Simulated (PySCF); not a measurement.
Fill in the blanks.

Compound: TiMe2(OMe)2, C4H12O2Ti (singlet state).
Bonds: Ti1–C2, Ti1–C6, Ti1–O10, Ti1–O15, O10–C11, O15–C16. Hydrogens: H3, H4, H5 on C2; H7, H8, H9 on C6; H12, H13, H14 on C11; H17, H18, H19 on C16.

```json
{"property": "point group", "level": "PBE0-D3(BJ)/def2-SVP", "value": "?"}
{"property": "rotational constants A, B, C", "level": "PBE0-D3(BJ)/def2-SVP", "value": "1.882, 1.375, 1.125 GHz"}
{"property": "dipole moment", "level": "PBE0/def2-SVPD", "value": "2.18 D"}
{"property": "HOMO energy", "level": "PBE0/def2-SVPD", "value": "?"}
{"property": "LUMO energy", "level": "PBE0/def2-SVPD", "value": "-0.98 eV"}
{"property": "lowest singlet excitation", "level": "TDDFT PBE0/def2-SVPD", "value": "?"}
{"property": "strongest line among the 15 lowest singlet transitions", "level": "TDDFT PBE0/def2-SVPD", "value": "S6 at 5.48 eV (226 nm, f = 0.009)"}
{"property": "lowest triplet excitation (Tamm–Dancoff)", "level": "TDA PBE0/def2-SVPD", "value": "3.53 eV"}
{"property": "static isotropic polarisability", "level": "PBE0/def2-SVPD", "value": "?"}
{"property": "electronic spatial extent ⟨r²⟩ about the centre of nuclear charge", "level": "PBE0/def2-SVPD", "value": "?"}
{"property": "13C chemical shifts (computed TMS as zero) by class", "level": "GIAO B3LYP/pcSseg-1 (pcSseg-2 on Ti)", "value": "65.8 (C11/C16), 49.0 (C2/C6) ppm"}
{"property": "1H chemical shifts (computed TMS as zero) by class", "level": "GIAO B3LYP/pcSseg-1 (pcSseg-2 on Ti)", "value": "?"}
{"property": "largest of the computed one-bond spin–spin couplings (means over like bonds)", "level": "PBE/pcJ-1 (pcSseg-1 on Ti), spin–dipole term left out", "value": "13C–1H +134.0 (C11–H12 and 5 like it), 13C–1H +117.6 (C2–H3 and 5 like it), 17O–13C +20.4 (O10–C11 and 1 like it) Hz"}
```

The electronic properties come from PySCF, for the isolated species, density fitting. Isolated species at its PBE0-D3(BJ)/def2-SVP geometry, gas phase. NMR classes are plain means over equivalent atoms (diastereotopic ones count apart unless rotation or inversion swaps them), as if these changed places fast; in this geometry the members of some classes differ.

Q: Give the lowest singlet excitation.

A: 3.90 eV (318 nm, f = 0.001).

Q: What is the static isotropic polarisability?

A: 104.6 au.

Q: What is the point group?

A: Cs.

Q: What is the HOMO energy?

A: -7.22 eV.

Q: The 1H chemical shifts (computed TMS as zero) by class?

A: 4.35 (H12/H13/H14/H17/H18/H19), 0.84 (H3/H4/H5/H7/H8/H9) ppm.

Q: Give the electronic spatial extent ⟨r²⟩ about the centre of nuclear charge.

A: 1305 bohr².

The principal polarisabilities are 99.7, 106.9 and 107.3 au; their mean is the isotropic value. The polarisability is 15.50 Å³ as a volume (1 au = 0.148185 Å³), or 1.41 au for each of the 74 electrons. In atomic units the dipole is 0.86 e·bohr (1 au = 2.5417 D). A dipole of 2.18 D is allowed in Cs, and pure rotational transitions are dipole-allowed.

Wall-clock times with 19 atoms in the input: B3LYP/pcSseg-1 Ti:pcSseg-2 NMR shielding, 1.9 min; PBE/pcJ-1 Ti:pcSseg-1 indirect spin-spin coupling, 3.2 min; TDDFT PBE0/def2-SVPD, 3.5 min; PBE0-D3(BJ)/def2-SVP geometry optimisation, 8.2 min. They ran on one thread of Intel Xeon at 2.5 GHz. Each time covers all that its run computed. The hosts were shared, so the times are rough.
